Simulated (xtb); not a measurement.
xtb input (GFN2-xTB):

```bash
xtb mol.xyz --gfn 2 --sp --chrg -1 --uhf 1
```
mol.xyz:
```
4

W     -0.06392434    -0.10995229    -0.08652031
O      1.63317091     0.01788959    -0.38614974
O     -0.27318225    -0.43492179     1.59777763
O     -0.76868855     1.43409090    -0.41131505
```

Output:

```
-----------------------------------------------------------
     |                   =====================                   |
     |                           x T B                           |
     |                   =====================                   |
     |                         S. Grimme                         |
     |          Mulliken Center for Theoretical Chemistry        |
     |                    University of Bonn                     |
      -----------------------------------------------------------

   xtb is free software: you can redistribute it and/or modify it under
   the terms of the GNU Lesser General Public License as published by
   the Free Software Foundation, either version 3 of the License, or
   (at your option) any later version.

   xtb is distributed in the hope that it will be useful,
   but WITHOUT ANY WARRANTY; without even the implied warranty of
   MERCHANTABILITY or FITNESS FOR A PARTICULAR PURPOSE.  See the
   GNU Lesser General Public License for more details.

   Cite this work as:
   * C. Bannwarth, E. Caldeweyher, S. Ehlert, A. Hansen, P. Pracht,
     J. Seibert, S. Spicher, S. Grimme, WIREs Comput. Mol. Sci., 2020, 11,
     e01493. DOI: 10.1002/wcms.1493

   for GFN2-xTB:
   * C. Bannwarth, S. Ehlert and S. Grimme., J. Chem. Theory Comput., 2019,
     15, 1652-1671. DOI: 10.1021/acs.jctc.8b01176
   for GFN1-xTB:
   * S. Grimme, C. Bannwarth, P. Shushkov, J. Chem. Theory Comput., 2017,
     13, 1989-2009. DOI: 10.1021/acs.jctc.7b00118
   for GFN0-xTB:
   * P. Pracht, E. Caldeweyher, S. Ehlert, S. Grimme, ChemRxiv, 2019, preprint.
     DOI: 10.26434/chemrxiv.8326202.v1
   for GFN-FF:
   * S. Spicher and S. Grimme, Angew. Chem. Int. Ed., 2020, 59, 15665-15673.
     DOI: 10.1002/anie.202004239

   for ALPB and GBSA implicit solvation:
   * S. Ehlert, M. Stahn, S. Spicher, S. Grimme, J. Chem. Theory Comput.,
     2021, 17, 4250-4261. DOI: 10.1021/acs.jctc.1c00471

   for ddCOSMO and CPCM-X implicit solvation:
   * M. Stahn, S. Ehlert, S. Grimme, J. Phys. Chem. A,
     2023, XX, XXXX-XXXX. DOI: 10.1021/acs.jpca.3c04382

   for DFT-D4:
   * E. Caldeweyher, C. Bannwarth and S. Grimme, J. Chem. Phys., 2017,
     147, 034112. DOI: 10.1063/1.4993215
   * E. Caldeweyher, S. Ehlert, A. Hansen, H. Neugebauer, S. Spicher,
     C. Bannwarth and S. Grimme, J. Chem. Phys., 2019, 150, 154122.
     DOI: 10.1063/1.5090222
   * E. Caldeweyher, J.-M. Mewes, S. Ehlert and S. Grimme, Phys. Chem. Chem. Phys.
     2020, 22, 8499-8512. DOI: 10.1039/D0CP00502A

   for sTDA-xTB:
   * S. Grimme and C. Bannwarth, J. Chem. Phys., 2016, 145, 054103.
     DOI: 10.1063/1.4959605

   in the mass-spec context:
   * V. Asgeirsson, C. Bauer and S. Grimme, Chem. Sci., 2017, 8, 4879.
[...]
        18                          0.1295228               3.5245
       ...                                ...                  ...
        21                          0.5921212              16.1124
      -------------------------------------------------------------
                  HL-Gap            0.0818358 Eh            2.2269 eV
             Fermi-level           -0.1119491 Eh           -3.0463 eV

 SCC (total)                   0 d,  0 h,  0 min,  0.005 sec
 SCC setup                      ...        0 min,  0.000 sec (  1.346%)
 Dispersion                     ...        0 min,  0.000 sec (  0.348%)
 classical contributions        ...        0 min,  0.000 sec (  0.202%)
 integral evaluation            ...        0 min,  0.000 sec (  8.619%)
 iterations                     ...        0 min,  0.004 sec ( 76.100%)
 molecular gradient             ...        0 min,  0.001 sec ( 12.341%)
 printout                       ...        0 min,  0.000 sec (  0.914%)

         :::::::::::::::::::::::::::::::::::::::::::::::::::::
         ::                     SUMMARY                     ::
         :::::::::::::::::::::::::::::::::::::::::::::::::::::
         :: total energy             -14.830901780502 Eh    ::
         :: gradient norm              0.077954487229 Eh/a0 ::
         :: HOMO-LUMO gap              2.226866660868 eV    ::
         ::.................................................::
         :: SCC energy               -14.877236958600 Eh    ::
         :: -> isotropic ES            0.209355218323 Eh    ::
         :: -> anisotropic ES          0.002550787082 Eh    ::
         :: -> anisotropic XC          0.000113420169 Eh    ::
         :: -> dispersion             -0.002612005575 Eh    ::
         :: repulsion energy           0.046335178099 Eh    ::
         :: add. restraining           0.000000000000 Eh    ::
         :: total charge              -1.000000000000 e     ::
         :::::::::::::::::::::::::::::::::::::::::::::::::::::

           -------------------------------------------------
          |                Property Printout                |
           -------------------------------------------------

    * Orbital Energies and Occupations

         #    Occupation            Energy/Eh            Energy/eV
      -------------------------------------------------------------
         1        2.0000           -0.4944815             -13.4555
         2        2.0000           -0.4577385             -12.4557
         3        2.0000           -0.4577385             -12.4557
         4        2.0000           -0.2690963              -7.3225
         5        2.0000           -0.2434445              -6.6245
         6        2.0000           -0.2434445              -6.6245
         7        2.0000           -0.2309041              -6.2832
         8        2.0000           -0.2190470              -5.9606
         9        2.0000           -0.2190470              -5.9606
        10        2.0000           -0.2059010              -5.6029
        11        2.0000           -0.2059010              -5.6029
        12        2.0000           -0.1939477              -5.2776
        13        1.0000           -0.1118949              -3.0448 (HOMO)
        14                         -0.0300590              -0.8179 (LUMO)
        15                         -0.0300590              -0.8179
        16                          0.0629290               1.7124
        17                          0.0629290               1.7124
        18                          0.1295228               3.5245
        19                          0.4618590              12.5678
        20                          0.5921212              16.1124
        21                          0.5921212              16.1124
      -------------------------------------------------------------
                  HL-Gap            0.0818358 Eh            2.2269 eV
             Fermi-level           -0.1119491 Eh           -3.0463 eV

     #   Z          covCN         q      C6AA      α(0)
     1  74 W        2.489     0.771   428.137    45.636
     2   8 O        0.830    -0.590    25.896     6.822
     3   8 O        0.830    -0.590    25.896     6.822
     4   8 O        0.830    -0.590    25.896     6.822

 Mol. C6AA /au·bohr⁶  :       1249.365547
 Mol. C8AA /au·bohr⁸  :     107201.293210
 Mol. α(0) /au        :         66.102141

Wiberg/Mayer (AO) data.
largest (>0.10) Wiberg bond orders for each atom

 ---------------------------------------------------------------------------
     #   Z sym  total        # sym  WBO       # sym  WBO       # sym  WBO
 ---------------------------------------------------------------------------
     1  74 W    6.127 --     4 O    2.042     2 O    2.042     3 O    2.042
     2   8 O    2.269 --     1 W    2.042     4 O    0.114     3 O    0.114
     3   8 O    2.269 --     1 W    2.042     4 O    0.114     2 O    0.114
     4   8 O    2.269 --     1 W    2.042     2 O    0.114     3 O    0.114
 ---------------------------------------------------------------------------

Topologies differ in total number of bonds
Writing topology from bond orders to xtbtopo.mol

molecular dipole:
                 x           y           z       tot (Debye)
Note: The following floating-point exceptions are signalling: IEEE_UNDERFLOW_FLAG IEEE_DENORMAL
normal termination of xtb
 q only:       -0.753      -1.295      -1.019
   full:       -0.866      -1.489      -1.172       5.296
molecular quadrupole (traceless):
                xx          xy          yy          xz          yz          zz
 q only:       -1.647       3.046       1.821       2.397       4.123      -0.174
  q+dip:       -1.603       2.965       1.773       2.333       4.013      -0.169
   full:       -1.537       2.843       1.700       2.237       3.848      -0.162

           -------------------------------------------------
          | TOTAL ENERGY              -14.830901780502 Eh   |
          | GRADIENT NORM               0.077954487229 Eh/α |
          | HOMO-LUMO GAP               2.226866660868 eV   |
           -------------------------------------------------

------------------------------------------------------------------------
------------------------------------------------------------------------
 total:
 SCF:
```
